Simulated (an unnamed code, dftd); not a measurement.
Reaction: CH5OSi (SMILES O[CH][SiH3], doublet) → CH5OSi (SMILES C[SiH]O, doublet)
Each species at its own B3LYP-D3(BJ)/def2-TZVP minimum (unnamed code), one conformer.

Quantity: isomerisation energy (electronic), in kcal/mol. Open shells are spin-unrestricted; no spin-orbit coupling. Correlated methods leave the cores frozen. Rows without X2C or -DK are non-relativistic. CBS(X,Y): correlation extrapolated as X^-3, Hartree-Fock from the larger set. A bracket is a step between two methods taken in the basis named. The functionals are non-relativistic, so their misses hold any scalar relativity. Double hybrids freeze cores in their MP2 part. 'core' is core correlation in cc-pwCVTZ (1s frozen past Ne), 'X2C' scalar relativity in cc-pVTZ-DK, both at CCSD(T).

Compared with CCSD(T)/CBS(cc-pV(T+d)Z,cc-pV(Q+d)Z) + [CCSDT(Q) - CCSD(T)]/cc-pV(D+d)Z + core + X2C (unnamed code): -48.1 kcal/mol.

Costs are rough ratios of core time, to one figure, on one kind of shared machine, summed over the single points of the molecules; atoms, geometries and frequencies are left out. The first row took roughly 20 core seconds; short runs hold start-up time.

```csv
level,program,cost relative to the first row,difference (kcal/mol)
r2SCAN-D4/def2-TZVPD,unnamed code + dftd4,1,1.4
B2PLYP-D4/def2-TZVPD,unnamed code + dftd4,1,1.3
r2SCANh/def2-TZVPD,unnamed code,1,1.4
wB97X-V/def2-TZVPD,unnamed code,2,4.1
wB97M-V/def2-TZVPD,unnamed code,2,3.0
CCSD(T)/cc-pV(T+d)Z,unnamed code,10,0.9
CCSDT(Q)/cc-pV(D+d)Z,unnamed code,200,7.9
```

The dearest row costs roughly 200 times the first. Costs within a factor of two don't rank. The table holds for this case alone.
